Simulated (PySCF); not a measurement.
Ranking problems on computed properties.

All species are isolated and taken at one optimised geometry, non-relativistic unless stated; the electronic structure was computed with PySCF and density fitting.

Dipoles, sizes and rotational constants follow the conformer. The torsions of the flexible species, by atom-mapped SMILES:
- `[N:1]#[C:2][CH2:3][SiH2:4][C@@H:5]([CH2:6][SiH3:7])[SiH2:8][Cl:9]`: C2–C3–Si4–C5 -166°, C3–Si4–C5–C6 -179°, Si4–C5–C6–Si7 -166°, Si4–C5–Si8–Cl9 -66°
- `[CH2:1]=[C:2]([CH3:3])[Si@:4]1([Cl:5])[CH2:6][SiH2:7][N:8]1[SiH3:9]`: C1–C2–Si4–Cl5 10°
- `[CH3:1][C:2]#[C:3][Si@@H:4]([CH3:5])[N:6]([SiH3:7])[SiH2:8][Cl:9]`: C3–Si4–N6–Si7 100°, Si4–N6–Si8–Cl9 -87°
- `[CH2:1]=[CH:2]/[C:3]([SiH2:4][SiH2:5][NH2:6])=[C:7](\[SiH3:8])[Cl:9]`: C1–C2–C3–Si4 126°, C2–C3–Si4–Si5 -105°, C3–Si4–Si5–N6 2°, H–N6–Si5–Si4 174°, H–N6–Si5–Si4 -48°

The conformers of `CO[Si@@H](N)O[C@H](C)C=O`, `C[C@@H](OC=O)O[Si@H](C)N` and `CO[C@@H]1CO[Si@@](C)(N)O1` aren't listed.

Question: Rank by HOMO energy, lowest first (PBE0/pcSseg-1 at GFN2-xTB geometries).
A. `C=C(C)[Si@]1(Cl)C[SiH2]N1[SiH3]`
B. `N#CC[SiH2][C@@H](C[SiH3])[SiH2]Cl`
C. `CO[Si@@H](N)O[C@H](C)C=O`
D. `C[C@@H](OC=O)O[Si@H](C)N`

Answer: B (-8.26 eV), A (-7.49 eV), C (-7.33 eV), D (-7.15 eV).

Question: Rank by smallest rotational constant, highest first (GFN2-xTB).
A. `[SiH2]([SiH2]N)/C(C=C)=C(/[SiH3])Cl`
B. `C=C(C)[Si@@]1(C[SiH2]N1[SiH3])Cl`
C. `N#CC[SiH2][C@@H](C[SiH3])[SiH2]Cl`
D. `CC#C[Si@@H](C)N([SiH3])[SiH2]Cl`
E. `CC#C[C]1CC1` [radical]

Answer: E (1.428 GHz), B (0.664 GHz), A (0.507 GHz), D (0.428 GHz), C (0.346 GHz).

Q: By how much do the two ends of that ranking differ?

A: By 1.082 GHz, between `CC#C[C]1CC1` [doublet state] and `N#CC[SiH2][C@@H](C[SiH3])[SiH2]Cl`.

Question: Rank by HOMO–LUMO gap, highest first (PBE0/pcSseg-1 at GFN2-xTB geometries).
A. `CC#C[Si@@H](C)N([SiH3])[SiH2]Cl`
B. `CO[Si@@H](N)O[C@H](C)C=O`
C. `CO[C@@H]1CO[Si@@](C)(N)O1`
D. `C=C(C)[Si@]1(Cl)C[SiH2]N1[SiH3]`

Answer: C (8.71 eV), A (7.43 eV), D (6.75 eV), B (6.41 eV).

Question: Rank by dipole moment, highest first (PBE0/pcSseg-1 at GFN2-xTB geometries).
A. `C=C/C([SiH2][SiH2]N)=C(\[SiH3])Cl`
B. `CC#C[Si@@H](C)N([SiH3])[SiH2]Cl`
C. `C1[SiH2]N([SiH3])[Si@@]1(C(=C)C)Cl`
D. `N#CC[SiH2][C@@H](C[SiH3])[SiH2]Cl`

Answer: D (4.36 D), B (2.57 D), C (1.89 D), A (1.49 D).

Q: By how much do the two ends of that ranking differ?

A: By 2.87 D, between `N#CC[SiH2][C@@H](C[SiH3])[SiH2]Cl` and `C=C/C([SiH2][SiH2]N)=C(\[SiH3])Cl`.

Cost: 8 timed runs behind this (inputs of 13 to 21 atoms) needed 39 to 79 s of wall time each (median 62 s), on one thread of Arm Neoverse V1. The hosts were shared with other jobs, which can slow a run.
